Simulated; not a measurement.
Pa LVI, configuration [Kr]. All-electron calculation, Dirac Kohn-Sham, LB94 model potential, spin-unpolarised, spherical densities, finite nucleus; Fermi nuclear charge, rms radius 5.6995 fm. Program: a radial shooting solver on a logarithmic mesh with Libxc functionals.

Radial electron density D(r) = 4 pi r^2 rho(r):

r (bohr),D(r) (e/bohr)
0.001611,39.76
0.001816,45.85
0.002048,52.62
0.00229,59.55
0.002582,67.58
0.002911,76.17
0.003283,85.20
0.003701,94.50
0.004173,103.8
0.004705,112.9
0.005305,121.2
0.005934,128.2
0.00669,134.2
0.007543,138.4
0.008505,140.6
0.009589,140.6
0.01081,138.6
0.01219,135.0
0.01374,130.6
0.01537,126.9
0.01733,124.3
0.01954,124.5
0.02204,128.3
0.02484,135.9
0.02801,146.5
0.03158,158.1
0.03561,168.0
0.03983,173.1
0.04491,172.3
0.05063,164.5
0.05709,152.0
0.06437,139.1
0.07258,130.9
0.08183,131.0
0.09226,139.3
0.1032,150.1
0.1164,157.4
0.1312,153.2
0.1479,135.1
0.1668,107.6
0.188,79.58
0.212,59.39
0.239,49.48
0.2674,46.01
0.3015,42.29
0.3399,34.68
0.3832,23.89
0.4321,13.38
0.4872,5.967
0.5493,2.071
0.6193,0.5464
0.6927,0.1200
0.781,0.01713
0.8806,0.001688
0.9929,0.0001101

D(r) has 3 maxima, at r = 0.00899, 0.0418, 0.119 bohr, and minima at 0.0183, 0.0768 bohr, inside which lie 2.07, 10.85 electrons.

Run time: the run behind this needed 0.09 s (wall time) on one thread (processor not recorded).
